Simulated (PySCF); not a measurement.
## Correlation energy of Pu⁶⁴⁺ (plutonium, charge +64)

[Ar] 3d10 4s2, closed-shell 1S. Calculation: PySCF 2.14, in an uncontracted even-tempered set (17 s from 11 bohr⁻², ratio 2.5; 11 p from 14 bohr⁻², ratio 2.5; 7 d from 25 bohr⁻², ratio 2.5; 4 f from 61 bohr⁻², ratio 2.7; 4 g from 92 bohr⁻², ratio 2.7); the non-relativistic Hamiltonian (point nucleus). Frozen: [Ne]; 20 electrons correlated; the 26 highest virtual orbitals of each spin left out.

MP2 pair energies summed by pair of shells (mhartree):

```json
{"pair": "3d-3d", "energy": "-414.48", "share (%)": "41.6"}
{"pair": "3p-3d", "energy": "-225.28", "share (%)": "22.6"}
{"pair": "4s-4s", "energy": "-103.52", "share (%)": "10.4"}
{"pair": "3d-4s", "energy": "-83.65", "share (%)": "8.4"}
{"pair": "3p-3p", "energy": "-63.32", "share (%)": "6.3"}
{"pair": "3s-3d", "energy": "-43.81", "share (%)": "4.4"}
{"pair": "3p-4s", "energy": "-27.23", "share (%)": "2.7"}
{"pair": "3s-3p", "energy": "-26.76", "share (%)": "2.7"}
{"pair": "3s-4s", "energy": "-4.64", "share (%)": "0.5"}
{"pair": "3s-3s", "energy": "-4.49", "share (%)": "0.5"}
```

Total MP2 correlation energy: -997.18 mhartree.

MP2 falls well short for the outer s pair, which is nearly degenerate with np².

At this charge a non-relativistic calculation is a model, useful for the Z dependence of the correlation energy.
